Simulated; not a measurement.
`C[S][GeH]([NH2])[F]` → `[NH2][Ge][F]` + CH₃SH  (germylene formation by 1,1-elimination)

Isolated molecules relaxed with PBE0-D4/def2-TZVP; ΔE leaves out vibrations. CCSD(T)/CBS adds triple-zeta CCSD(T) − MP2 to the extrapolated MP2 energy (def2 sets, frozen cores). This one scheme is used for every species. DFT in def2-TZVPP. B3LYP here is the variant with VWN-RPA as its local correlation; programs differ in this. For Ge outer-core shells are correlated without core-valence functions, which leaves a few kJ/mol of doubt a bond. Scalar relativity is left out up to krypton. Each species was taken in one conformer, which may not be the lowest.

`C[S][GeH]([NH2])[F]`:

Z-matrix (Å, degrees):
```
C
S 1 1.818
H 1 1.089 2 110.4
H 1 1.089 2 106.6 3 118.8
H 1 1.089 2 110.6 3 -122.1
Ge 2 2.187 1 99.7 3 78.7
F 6 1.742 2 111.5 1 -64.5
N 6 1.822 2 109.4 1 46.5
H 6 1.537 2 109.0 1 178.7
H 8 1.011 6 114.1 2 -160.0
H 8 1.010 6 115.5 2 71.0
```

`[NH2][Ge][F]`:

Cartesian coordinates in Å:
```
N 0.115 -0.549 0.305
Ge 0.807 1.015 -0.290
F -0.716 1.586 -0.984
H 0.647 -1.249 0.797
H -0.853 -0.802 0.172
```

CH₃SH:

Cartesian coordinates in Å:
```
C 0.141 0.430 -0.192
S 0.264 -0.987 0.921
H 0.212 0.125 -1.236
H 0.991 1.072 0.040
H -0.776 0.992 -0.024
H -0.831 -1.632 0.490
```

```
             level  ΔE (kcal/mol)  difference from CCSD(T)/CBS
            PBE-D4           17.9                         -2.5
         r2SCAN-D4           22.1                          1.7
           PBE0-D4           22.3                          1.9
          B3LYP-D4           15.9                         -4.5
           ωB97X-V           21.8                          1.4
           ωB97M-V           18.3                         -2.1
            B2PLYP           17.0                         -3.4
               PBE           15.2                         -5.2
            r2SCAN           21.3                          0.9
              PBE0           19.9                         -0.5
             B3LYP           11.6                         -8.8
     HF/def2-TZVPP           18.6                         -1.8
    MP2/def2-TZVPP           25.5                          5.1
SCS-MP2/def2-TZVPP           22.5                          2.1
   CCSD/def2-TZVPP           22.1                          1.7
CCSD(T)/def2-TZVPP           22.8                          2.4
     HF/def2-QZVPP           18.0                         -2.4
    MP2/def2-QZVPP           24.0                          3.6
SCS-MP2/def2-QZVPP           21.4                          1.0
      HF/CBS(def2)           17.9                         -2.5
     MP2/CBS(def2)           23.1                          2.7
    CCSD/CBS(def2)           19.7                         -0.7
       CCSD(T)/CBS           20.4                            0
```

Largest T1 diagnostic among the species: 0.014.

In def2-TZVPP, CCSD(T) changes the Hartree–Fock value by +4.3 kcal/mol (the triples alone add +0.7 kcal/mol) and MP2 changes it by +7.0 kcal/mol. From PBE to PBE0 (25 % exact exchange), in def2-TZVPP and without D4, ΔE moves by +4.7 kcal/mol.

CCSD(T)/CBS has its own doubt, a few kJ/mol and more with outer-core shells, so smaller differences from it don't rank the levels.

Wall-clock times of runs on species here (5 to 11 atoms): PBE-D4/def2-TZVPP single point (3 runs), 0.4 to 5 s each on 2 to 4 threads; B3LYP-D4/def2-TZVPP single point (3 runs), 0.5 to 11 s each on 2 to 4 threads; B97M-V/def2-TZVPP single point (2 runs), 0.9 to 5.5 s each on 2 to 4 threads; MP2/def2-QZVPP single point (2 runs), 3.6 to 9 s each on 2 threads, plus one NVIDIA H100 GPU for one of the runs; CCSD(T)/def2-QZVPP single point, 14 s on 4 threads; PBE0-D4/def2-TZVP vibrational analysis (2 runs), 7.5 to 44 s each on 2 to 4 threads. They ran on AMD EPYC 7R13 or Intel Xeon 6975P-C (where recorded). Some hosts and some GPUs were shared with other jobs. The program was a development build.
